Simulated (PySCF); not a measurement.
Isomers of C4H9NO2.

All values: PBE0/pcSseg-1 (PySCF) at GFN2-xTB geometries, gas phase, one conformer each.

**Question.** Rank by HOMO–LUMO gap, lowest first.
A. `[CH2:1]=[N:2][CH2:3][O:4][CH2:5][O:6][CH3:7]` with C1–N2–C3–O4 -7°, N2–C3–O4–C5 -87°, C3–O4–C5–O6 -69°, O4–C5–O6–C7 -66°
B. `CC(C)(C)[N+](=O)[O-]`
C. `[CH3:1][NH:2][C:3](=[O:4])[CH2:5][O:6][CH3:7]` with C1–N2–C3–O4 1°, N2–C3–C5–O6 -27°, C3–C5–O6–C7 -77°
D. `[CH3:1][CH2:2][O:3][CH2:4][C:5]([NH2:6])=[O:7]` with C1–C2–O3–C4 180°, C2–O3–C4–C5 180°, O3–C4–C5–N6 0°, C4–C5–N6–H 0° and 180°

**Answer.** B (6.89 eV), A (7.07 eV), C (7.83 eV), D (8.29 eV).

**Question.** Rank by the lowest Hirshfeld charge on any atom, lowest value first.
A. `[CH2:1]=[N:2][CH2:3][O:4][CH2:5][O:6][CH3:7]` with C1–N2–C3–O4 -7°, N2–C3–O4–C5 -87°, C3–O4–C5–O6 -69°, O4–C5–O6–C7 -66°
B. `[CH3:1][CH2:2][O:3][CH2:4][C:5]([NH2:6])=[O:7]` with C1–C2–O3–C4 180°, C2–O3–C4–C5 180°, O3–C4–C5–N6 0°, C4–C5–N6–H 0° and 180°
C. `[CH3:1][CH2:2][CH2:3][CH2:4][N+:5](=[O:6])[O-:7]` with C1–C2–C3–C4 60°, C2–C3–C4–N5 60°, C3–C4–N5–O6 -119°
D. `[CH3:1][NH:2][C:3](=[O:4])[CH2:5][O:6][CH3:7]` with C1–N2–C3–O4 1°, N2–C3–C5–O6 -27°, C3–C5–O6–C7 -77°

**Answer.** B (-0.313 e), D (-0.300 e), C (-0.189 e), A (-0.151 e).

**Question.** Rank by dipole moment, highest first.
A. `[CH2:1]=[N:2][CH2:3][O:4][CH2:5][O:6][CH3:7]` with C1–N2–C3–O4 -7°, N2–C3–O4–C5 -87°, C3–O4–C5–O6 -69°, O4–C5–O6–C7 -66°
B. `[CH3:1][NH:2][C:3](=[O:4])[CH2:5][O:6][CH3:7]` with C1–N2–C3–O4 1°, N2–C3–C5–O6 -27°, C3–C5–O6–C7 -77°
C. `CC(C)(C)[N+](=O)[O-]`

**Answer.** C (3.77 D), B (3.06 D), A (1.58 D).

All values together:

| SMILES | μ (D) | HOMO (eV) | LUMO (eV) | lowest IAO charge (e) | highest IAO charge (e) | lowest Hirshfeld charge (e) | highest Hirshfeld charge (e) |
| --- | --- | --- | --- | --- | --- | --- | --- |
| CNC(=O)COC | 3.06 | -7.03 | 0.80 | -0.512 (O) | +0.407 (C) | -0.300 (O) | +0.159 (C) |
| CC(C)(C)[N+](=O)[O-] | 3.77 | -8.43 | -1.54 | -0.425 (C) | +0.566 (N) | -0.181 (O) | +0.250 (N) |
| C=NCOCOC | 1.58 | -7.28 | -0.21 | -0.420 (O) | +0.169 (H) | -0.151 (N) | +0.065 (C) |
| CCOCC(N)=O | 3.90 | -7.27 | 1.02 | -0.512 (O) | +0.445 (C) | -0.313 (O) | +0.167 (C) |
| CCCC[N+](=O)[O-] | 3.67 | -8.54 | -1.70 | -0.424 (C) | +0.575 (N) | -0.189 (O) | +0.249 (N) |

Conformers: `[CH3:1][NH:2][C:3](=[O:4])[CH2:5][O:6][CH3:7]` with C1–N2–C3–O4 1°, N2–C3–C5–O6 -27°, C3–C5–O6–C7 -77°; `[CH2:1]=[N:2][CH2:3][O:4][CH2:5][O:6][CH3:7]` with C1–N2–C3–O4 -7°, N2–C3–O4–C5 -87°, C3–O4–C5–O6 -69°, O4–C5–O6–C7 -66°; `[CH3:1][CH2:2][O:3][CH2:4][C:5]([NH2:6])=[O:7]` with C1–C2–O3–C4 180°, C2–O3–C4–C5 180°, O3–C4–C5–N6 0°, C4–C5–N6–H 0° and 180°; `[CH3:1][CH2:2][CH2:3][CH2:4][N+:5](=[O:6])[O-:7]` with C1–C2–C3–C4 60°, C2–C3–C4–N5 60°, C3–C4–N5–O6 -119°.

Cost: 5 timed runs behind this (PBE0/pcSseg-1 NMR shielding; inputs of 16 atoms) took 15 to 26 s of wall time each (median 18 s), on one thread of Arm Neoverse V1 (where recorded). Some hosts were shared with other jobs, which can slow a run.
